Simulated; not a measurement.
`[BH2][Al]([CH3])[CH2]C` + `F[CH2][InH2]` → `[BH2][InH][CH2]F` + `C[CH2][AlH][CH3]`  (formal exchange of groups at a B–Al bond)

Program: an electronic-structure code. Geometries: PBE0-D4/def2-TZVP. ΔE: electronic, gas phase. CCSD(T)/CBS adds triple-zeta CCSD(T) − MP2 to the extrapolated MP2 energy (def2 sets, frozen cores). Functionals use def2-TZVPP. def2 core potentials past Kr. For In outer-core shells are correlated without core-valence functions, which leaves a few kJ/mol of doubt a bond. One conformer a species, not always the lowest.

Task: Is it downhill or uphill in electronic energy at CCSD(T)/CBS, and by how much? (An estimate is asked.)

Result: the program gave: Downhill: ΔE = -26.7 kJ/mol.

Task: What do these levels give: PBE-D4, ωB97X-V, HF/def2-TZVPP, MP2/def2-TZVPP, SCS-MP2/def2-QZVPP, HF/CBS(def2)? (Best estimate.)

Result: The calculation gave: PBE-D4 -22.6, ωB97X-V -22.2, HF/def2-TZVPP -21.0, MP2/def2-TZVPP -31.9, SCS-MP2/def2-QZVPP -29.9, HF/CBS(def2) -21.0 kJ/mol.

Largest T1 diagnostic among the species: 0.014.

In def2-TZVPP, CCSD(T) changes the Hartree–Fock value by −4.4 kJ/mol (the triples alone add −0.2 kJ/mol) and MP2 changes it by −11.0 kJ/mol.

Wall times of runs on species here (7 to 15 atoms): PBE-D4/def2-TZVPP single point (4 runs), 2 to 3.3 s each on 2 to 4 threads; CCSD(T)/def2-QZVPP single point, 2.1 min on one NVIDIA H100 GPU, with 2 threads. They ran on various AMD EPYC, Arm Neoverse and Intel Xeon processors. The hosts and some GPUs were shared, so the times are rough. The program was a development build.
